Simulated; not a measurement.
Reactions of H₆O₂SSi₂, SMILES `O[SiH2][SiH](O)S`.

Isolated molecules relaxed with PBE0-D4/def2-TZVP; ΔE leaves out vibrations. CBS: MP2 limit from def2 TZ/QZ plus the TZ coupled-cluster correction, frozen cores. This one scheme is used for every species. DFT in def2-TZVPP. For Ge, Se outer-core shells are correlated without core-valence functions, which leaves a few kJ/mol of doubt a bond. Scalar relativity is left out up to krypton. Each species was taken in one conformer, which may not be the lowest.

```tsv
reaction	ωB97X-V (eV)	r2SCAN-D4 (eV)	PBE0-D4 (eV)	B2PLYP (eV)	CCSD(T)/CBS(def2) (eV)
`O[SiH2][SiH](O)S` + H₂Se → `O[SiH2][SeH]` + `O[SiH2]S`	-0.77	-0.79	-0.73	-0.84	-0.83
`O[SiH2][SiH](O)S` + `C[NH][GeH3]` → `C[N]([GeH3])[SiH2]O` + `O[SiH2]S`	-0.87	-0.84	-0.76	-0.92	-0.93
`O[SiH2][SiH](O)S` + SiH₄ → `O[SiH]([SiH3])S` + silanol	0.01	0.02	0.02	0.00	-0.01
`O[SiH2][SiH](O)S` + `CN[SiH3]` → `CN([SiH3])[SiH2]O` + `O[SiH2]S`	-0.83	-0.81	-0.73	-0.88	-0.90
`O[SiH2][SiH](O)S` + PH₃ → `O[SiH](P)S` + silanol	-0.28	-0.30	-0.26	-0.31	-0.32
`O[SiH2][SiH](O)S` + ethylene → `C=C[SiH](O)[SiH2]O` + H₂S	0.73	0.78	0.77	0.75	0.74
`O[SiH2][SiH](O)S` + H–F → `O[SiH](F)S` + silanol	-1.67	-1.66	-1.48	-1.76	-1.65
`O[SiH2][SiH](O)S` + `O[Si](F)(Cl)Cl` → `O[SiH2]O[Si](F)(Cl)Cl` + `O[SiH2]S`	-1.43	-1.39	-1.28	-1.51	-1.48
`O[SiH2][SiH](O)S` + HCl → `O[SiH](S)Cl` + silanol	-1.16	-1.15	-1.06	-1.21	-1.18
`O[SiH2][SiH](O)S` + `N[SiH2]N` → `N[SiH2]N[SiH2]O` + `O[SiH2]S`	-0.86	-0.83	-0.75	-0.92	-0.91
```

Largest T1 diagnostic: 0.013, for PH₃.

Wall times of runs on species here (2 to 14 atoms): PBE0-D4/def2-TZVPP single point (24 runs), 0.15 to 10 s each on 2 to 4 threads, plus one NVIDIA H100 GPU for 4 of the runs; PBE0-D4/def2-TZVP vibrational analysis (18 runs), 1.2 s to 2.9 min each on 2 threads. They ran on various AMD EPYC and Arm Neoverse processors (where recorded). Some hosts and some GPUs were shared with other jobs. The program was a development build.
